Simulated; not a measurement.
The numbers below are computed, except where a source is named.
Species: S III. Configuration: [Ne] 3s2 3p2.

Level of theory: scalar-relativistic Kohn-Sham, r2SCAN, spin-polarised, spherical densities, finite nucleus; open shells are filled with parallel spins first; meta-GGA in the generalised Kohn-Sham scheme; Fermi nuclear charge, rms radius 3.2611 fm (a radial shooting solver on a logarithmic mesh with Libxc functionals).

Energy parts (eV):
total: -10829.498
kinetic: 10872.708
electron-nucleus: -25478.478
Hartree: 4455.634
exchange-correlation: -679.362

Orbitals (lengths in bohr, moments of r in powers of bohr; r(max) is where P^2 peaks; r(90%) holds 90 % of the orbital's charge):
\begin{tabular}{lrrrrr}
orbital & occ. & eigenvalue (eV) & <r> & r(90%) & r(max) \\ \hline
1s up & 1 & -2445.872 & 0.09688 & 0.173 & 0.06331 \\
1s down & 1 & -2445.385 & 0.09686 & 0.173 & 0.06331 \\
2s up & 1 & -242.2943 & 0.4766 & 0.746 & 0.3873 \\
2s down & 1 & -241.9976 & 0.4766 & 0.746 & 0.3876 \\
2p up & 3 & -185.1926 & 0.4410 & 0.733 & 0.3257 \\
2p down & 3 & -184.6157 & 0.4410 & 0.733 & 0.3262 \\
3s up & 1 & -41.4724 & 1.581 & 2.35 & 1.371 \\
3s down & 1 & -37.8241 & 1.591 & 2.38 & 1.367 \\
3p up & 2 & -29.3750 & 1.752 & 2.65 & 1.495 \\
3p down & 0 & -25.9367 & 1.772 & 2.69 & 1.495 \\
3d up & 0 & -13.0728 & 2.265 & 3.61 & 1.809 \\
3d down & 0 & -9.9241 & 2.223 & 3.47 & 1.847 \\
\end{tabular}

The highest occupied level is 3p up at -29.375 eV. Spin moment in Bohr magnetons: 2. The density falls to 0.001 e/bohr^3 at r = 3.37 bohr. For comparison, the ionisation energy in NIST's Atomic Spectra Database is 34.86 eV (semi-empirical). In exact Kohn-Sham theory the highest level is minus the ionisation energy, but local and semilocal functionals leave it too shallow, through self-interaction and a potential that decays too fast; potentials with the right tail come closer. The electron density at the nucleus is 2955 e/bohr^3 (large components only).

Cost: the calculation behind this took 0.18 s on one thread (processor not recorded).
